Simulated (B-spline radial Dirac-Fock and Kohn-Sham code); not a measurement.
## Np⁵⁷⁺: eigenvalues, ΔSCF and the reference

System: the Np⁵⁷⁺ ion, configuration [Ar] 3d10 4s2 4p6.

The density-functional columns are spherical, spin-unpolarised Dirac-Kohn-Sham results without Breit or QED terms: −ε is minus the orbital energy of the initial state and ΔSCF the difference of two total energies. The reference in the last column comes from ΔSCF Dirac-Fock with Breit, self-energy and vacuum polarisation, finite nucleus, configuration average. All numbers are from a radial finite-basis atomic code, in eV; a selection of levels is shown. The Kohn-Sham columns are given as differences from the reference. For the 1s level of heavy atoms much of the gap between ΔSCF and the reference is the Breit and QED part, -768.3 eV here; for other levels the error of the functional can be larger.

| level | LDA −ε − DF | LDA ΔSCF − DF | Dirac-Fock |
| --- | --- | --- | --- |
| K (1s) | -59.2 | +765.1 | 121952.3 |
| L1 (2s) | -216.6 | -27.1 | 25703.8 |
| L2 (2p1/2) | -141.8 | +95.9 | 24879.2 |
| L3 (2p3/2) | -184.0 | +7.5 | 20879.9 |
| M1 (3s) | -139.1 | -61.3 | 8874.9 |
| M2 (3p1/2) | -112.5 | -29.6 | 8512.7 |
| M3 (3p3/2) | -111.4 | -37.5 | 7545.3 |
| M4 (3d3/2) | -79.4 | +6.1 | 6991.1 |
| M5 (3d5/2) | -82.7 | -0.2 | 6796.6 |
| N1 (4s) | -51.6 | -11.2 | 4214.8 |
| N2 (4p1/2) | -27.4 | +13.8 | 4041.1 |
| N3 (4p3/2) | -31.6 | +6.2 | 3718.2 |

For the outermost level NIST gives 3718 ± 6 eV (theoretical); the differences from it are LDA −ε -31.42, LDA ΔSCF +6.40, Dirac-Fock +0.22 eV.

Values without a named source are computed, but for edge energies of neutral atoms, which are taken from tables.
